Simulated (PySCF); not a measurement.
C2H6AlF, charge -1, doublet, geometry from GFN2-xTB (such geometries of metal compounds can be far from the true shape) (a state made from the parent by changing its charge; the spin is typed, not shown lowest); PySCF with HF/6-31G, IEF-PCM(dimethylsulfoxide).

Here is a job for PySCF.
```python
from pyscf import gto, scf, solvent

mol = gto.M(
    atom='''
Al   -0.274809   -0.385043   -0.347635
C     1.802152   -0.097398   -0.572622
H     2.374450   -0.971389   -0.230934
H     2.230775    0.765561   -0.042569
H     2.076123    0.038916   -1.629618
C    -0.562821   -0.496060    1.738474
H    -1.629865   -0.585800    1.991943
H    -0.190781    0.357361    2.323822
H    -0.082352   -1.385531    2.169900
F    -0.960202    1.149688   -0.784267
''',
    basis='6-31g',
    charge=-1,
    spin=1,
    verbose=4,
)

mf = scf.UHF(mol)
mf = mf.PCM()
mf.with_solvent.method = 'IEF-PCM'
mf.with_solvent.eps = 46.826
mf.with_solvent.lebedev_order = 11
mf.kernel()
```

Output, abridged:

```
PySCF version 2.14.0

[INPUT] verbose = 4
[INPUT] num. atoms = 10
[INPUT] num. electrons = 41
[INPUT] charge = -1
[INPUT] spin (= nelec alpha-beta = 2S) = 1
[INPUT] symmetry False subgroup None
[INPUT] Mole.unit = angstrom
[INPUT] Symbol           X                Y                Z      unit          X                Y                Z       unit  Magmom
[INPUT]  1 Al    -0.274809000000  -0.385043000000  -0.347635000000 AA   -0.519313746566  -0.727625816181  -0.656934941313 Bohr   0.0
[INPUT]  2 C      1.802152000000  -0.097398000000  -0.572622000000 AA    3.405573714837  -0.184055545080  -1.082098752901 Bohr   0.0
[INPUT]  3 H      2.374450000000  -0.971389000000  -0.230934000000 AA    4.487060196474  -1.835659170415  -0.436402012850 Bohr   0.0
[INPUT]  4 H      2.230775000000   0.765561000000  -0.042569000000 AA    4.215553795527   1.446700621648  -0.080443751397 Bohr   0.0
[INPUT]  5 H      2.076123000000   0.038916000000  -1.629618000000 AA    3.923303870910   0.073540581864  -3.079531707661 Bohr   0.0
[INPUT]  6 C     -0.562821000000  -0.496060000000   1.738474000000 AA   -1.063577547154  -0.937417541352   3.285239734677 Bohr   0.0
[INPUT]  7 H     -1.629865000000  -0.585800000000   1.991943000000 AA   -3.079998470014  -1.107001563770   3.764226725745 Bohr   0.0
[INPUT]  8 H     -0.190781000000   0.357361000000   2.323822000000 AA   -0.360523839771   0.675314417601   4.391387142239 Bohr   0.0
[INPUT]  9 H     -0.082352000000  -1.385531000000   2.169900000000 AA   -0.155622725810  -2.618274127095   4.100516717694 Bohr   0.0
[INPUT] 10 F     -0.960202000000   1.149688000000  -0.784267000000 AA   -1.814518804260   2.172595448699  -1.482049838534 Bohr   0.0

nuclear repulsion = 147.87818716961
number of shells = 34
number of NR pGTOs = 136
number of NR cGTOs = 52
basis = 6-31g
ecp = {}

******** <class 'pyscf.solvent._attach_solvent.PCMUHF'> ********
method = PCMUHF
initial guess = minao
damping factor = 0
level_shift factor = 0
DIIS = <class 'pyscf.scf.diis.CDIIS'>
diis_start_cycle = 1
diis_space = 8
diis_damp = 0
SCF conv_tol = 1e-09
SCF conv_tol_grad = None
SCF max_cycles = 50
direct_scf = True
direct_scf_tol = 1e-13
number electrons alpha = 21  beta = 20
******** <class 'pyscf.solvent.pcm.PCM'> (In testing) ********

WARN: PCM is an experimental feature. It is still in testing.
Features and APIs may be changed in the future.

lebedev_order = 11 (50 grids per sphere)
eps = 46.826
frozen = False
Set gradient conv threshold to 3.16228e-05
PCM E_diel = -0.00077434887922288
Solvent Energy = -0.00077434887922288
init E= -420.288791936449

PCM E_diel = -0.0927176709439771
Solvent Energy = -0.0927176709439771
cycle= 1 E= -420.564276800146  delta_E= -0.275  |g|= 0.417  |ddm|= 1.83
PCM E_diel = -0.0849463997528017
Solvent Energy = -0.0849463997528017
cycle= 2 E= -420.627679396466  delta_E= -0.0634  |g|= 0.246  |ddm|= 0.544
PCM E_diel = -0.0860232491714164
Solvent Energy = -0.0860232491714164
cycle= 3 E= -420.648447334365  delta_E= -0.0208  |g|= 0.0321  |ddm|= 0.183
PCM E_diel = -0.0857089080258302
Solvent Energy = -0.0857089080258302
cycle= 4 E= -420.650459253927  delta_E= -0.00201  |g|= 0.0103  |ddm|= 0.123
PCM E_diel = -0.0856267710535869
Solvent Energy = -0.0856267710535869
cycle= 5 E= -420.650677293375  delta_E= -0.000218  |g|= 0.00531  |ddm|= 0.0331
PCM E_diel = -0.0856306726526334
Solvent Energy = -0.0856306726526334
cycle= 6 E= -420.65075650468  delta_E= -7.92e-05  |g|= 0.00266  |ddm|= 0.0208
PCM E_diel = -0.0856187537013563
Solvent Energy = -0.0856187537013563
cycle= 7 E= -420.650781028982  delta_E= -2.45e-05  |g|= 0.000773  |ddm|= 0.0142
PCM E_diel = -0.0856172851809992
Solvent Energy = -0.0856172851809992
cycle= 8 E= -420.650782607226  delta_E= -1.58e-06  |g|= 0.000269  |ddm|= 0.00333
PCM E_diel = -0.0856180971009028
Solvent Energy = -0.0856180971009028
cycle= 9 E= -420.650782783467  delta_E= -1.76e-07  |g|= 0.000118  |ddm|= 0.000953
PCM E_diel = -0.0856190028295281
Solvent Energy = -0.0856190028295281
cycle= 10 E= -420.650782823541  delta_E= -4.01e-08  |g|= 3.58e-05  |ddm|= 0.000598
PCM E_diel = -0.0856191772626315
Solvent Energy = -0.0856191772626315
cycle= 11 E= -420.650782826854  delta_E= -3.31e-09  |g|= 7.01e-06  |ddm|= 0.000191
PCM E_diel = -0.0856191805378465
Solvent Energy = -0.0856191805378465
cycle= 12 E= -420.650782826956  delta_E= -1.02e-10  |g|= 2.34e-06  |ddm|= 2.88e-05
PCM E_diel = -0.0856191710418417
Solvent Energy = -0.0856191710418417
Extra cycle  E= -420.650782826964  delta_E= -8.07e-12  |g|= 1.37e-06  |ddm|= 6.59e-06
converged SCF energy = -420.650782826964  <S^2> = 0.7513506  2S+1 = 2.0013501
```
